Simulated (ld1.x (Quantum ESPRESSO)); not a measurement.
Scattering properties, ultrasoft potential for europium (Eu)

```json
{
  "Element": "europium (Eu)",
  "Generator": "ld1.x (Quantum ESPRESSO) 7.5",
  "Type": "ultrasoft",
  "Functional": "PBE",
  "Relativity": "scalar-relativistic",
  "Frozen core": "[Kr] 4d10 4f7",
  "Valence charge": "10",
  "Reference configuration": "5s2 5p6 5d0 6s0 6p0 (charge +2)",
  "Partial waves": "5s (bound): rcut 1.95, rcutus 2.55 bohr; 6s (bound, empty): rcut 1.95, rcutus 2.55 bohr; 5p (bound): rcut 2.05, rcutus 2.25 bohr; 6p (bound, empty): rcut 2.05, rcutus 2.25 bohr; 5d (bound, empty): rcut 2.60, rcutus 2.85 bohr; 5d channel at -0.15 Ry: rcut 2.60, rcutus 2.85 bohr; 5f channel at -0.05 Ry: rcut 2.15, rcutus 2.30 bohr; 5f channel at 1.55 Ry: rcut 2.15, rcutus 2.30 bohr",
  "Local potential": "all-electron potential smoothed inside 1.70 bohr (lloc = -1)",
  "Core correction": "none",
  "Augmentation charge": "built from norm-conserving waves at rcut, not smoothed further"
}
```

The phase is arctan(r·u′/u) with u = r·R(r), unwrapped; energies in Ry, scanned from -6 to 5 Ry. A pole is an energy at which the radial function vanishes at the test radius. The pseudo phase is shifted by a multiple of π to meet the all-electron one at the reference energy, and phase errors are pseudo minus all-electron; the curves can meet again beyond the range given. Levels narrower than the energy grid can be missing from the lists of poles.

```csv
channel,radius (bohr),reference energy (Ry),"poles, all-electron","poles, pseudo",unbroken range about the reference energy with phases within 0.05 rad,phase error 1 Ry above the reference energy (rad)
s,3.08,-1.03,"-4.24, 1.21","-4.24, 0.20",not even at the reference energy,-0.069
p,3.08,-0.73,"-2.62, 2.43","-2.62, -1.95, 4.01",not even at the reference energy,+1.363
d,3.08,-1.00,"-0.39, 4.58","-0.75, -0.21",below -0.8,-3.072
f,3.08,-0.05,"-1.16, 2.21","-0.90, 2.21",-0.8 to 4.1,+0.005
```

A Bessel basis up to 400 Ry misses an occupied level by 0.52 Ry, so cutoffs and ghosts were not judged. Its overlap operator is not positive definite in a basis up to 400 Ry (lowest eigenvalue s -0.04, d -0.23), so the file is unfit for use: the generalised eigenproblem breaks down once the basis is large enough, and its test numbers describe a broken file.

Phases in the s channel:

```tsv
E (Ry)	all-electron	pseudo
-6.00	1.410	1.412
-5.74	1.404	1.406
-5.48	1.397	1.399
-5.22	1.388	1.390
-4.96	1.375	1.378
-4.70	1.354	1.358
-4.44	1.272	1.279
-4.18	-1.665	-1.663
-3.92	-1.744	-1.738
-3.66	-1.770	-1.762
-3.40	-1.790	-1.780
-3.14	-1.811	-1.798
-2.88	-1.834	-1.816
-2.62	-1.863	-1.838
-2.36	-1.900	-1.865
-2.10	-1.951	-1.899
-1.84	-2.025	-1.944
-1.58	-2.146	-2.009
-1.32	-2.369	-2.111
-1.06	-2.828	-2.297
-0.80	-3.558	-2.706
-0.54	-4.084	-3.548
-0.28	-4.340	-4.231
-0.02	-4.476	-4.548
0.24	-4.559	-4.742
0.50	-4.616	-4.928
0.76	-4.658	-5.215
1.02	-4.691	-5.891
1.28	-4.720	-6.865
1.54	-4.745	-7.306
1.80	-4.768	-7.490
2.06	-4.792	-7.589
2.32	-4.816	-7.651
2.58	-4.843	-7.694
2.84	-4.874	-7.726
3.10	-4.912	-7.751
3.36	-4.963	-7.771
3.62	-5.037	-7.788
3.88	-5.157	-7.803
4.14	-5.383	-7.816
4.40	-5.883	-7.828
4.66	-6.689	-7.838
4.92	-7.204	-7.848
```

The calculation behind this took 1.5 s (wall time) on one thread (processor not recorded).
